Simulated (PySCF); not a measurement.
Work out the structure from these simulated measurements.

Formula: C3H10OSn.

* Rotational structure: rotational constants A, B, C: 2.567, 2.543, 2.379 GHz [PBE0-D3(BJ)/def2-SVP]
* Polarisability: 83.6 au [B3LYP/def2-SVPD]
* Triplet: lowest triplet excitation (Tamm–Dancoff): 5.53 eV [TDA B3LYP/def2-SVPD]
* Dipole: 2.25 D [B3LYP/def2-SVPD]
* NMR, other nuclei: isotropic shieldings of nuclei other than C and H, by class: 325 (1 O) ppm [GIAO PBE0/pcSseg-1 (def2-TZVP on Sn)]
* 13C NMR: chemical shifts (computed TMS as zero) by class: -3.9 (3 C) ppm [GIAO PBE0/pcSseg-1 (def2-TZVP on Sn)]

The electronic properties come from PySCF, for the isolated species, density fitting. Levels stand in brackets. Geometry: PBE0-D3(BJ)/def2-SVP; no solvent, vibrations or thermal averaging. Atoms past krypton carry effective core potentials; spin–orbit coupling is left out. NMR classes are plain means over equivalent atoms (diastereotopic ones count apart unless rotation or inversion swaps them), as if these changed places fast.

Task: Propose a structure and show how it fits.

Result: 3 carbons fall into 1 class: carbon bonded to Sn and 3 H (-3.9 ppm, 3 C, up to 2.9 ppm apart in this geometry). The other shieldings belong to: 325 ppm, oxygen bonded to Sn and H. By its constants the optimised geometry is a nearly oblate symmetric top. Structure: Sn(OH)Me3 (`[CH3][Sn]([CH3])([CH3])[OH]`). Computed isomers that give other values at the same levels: `[H][Sn]([H])([H])[O]C(C)C` (rotational constant A: 7.169 GHz; this holds for the one conformer computed); `[H][Sn]([H])([CH3])[O]CC` (rotational constant A: 7.238 GHz; this holds for the one conformer computed). The assignments are read from this structure; whether some other isomer fits the data as well wasn't checked. NMR values of atoms bound to Sn lack the spin–orbit term that these neighbours bring.

Wall time of the runs with 15 atoms in the input: PBE0/pcSseg-1 Sn:def2-TZVP NMR shielding, 48 s; PBE0-D3(BJ)/def2-SVP geometry optimisation (3 runs), 2 to 4.1 min each; TDDFT B3LYP/def2-SVPD, 4.6 min. They ran on one thread of AMD EPYC or Intel Xeon at 2.5 GHz. Each time covers all that its run computed. The hosts were shared, so the times are rough.
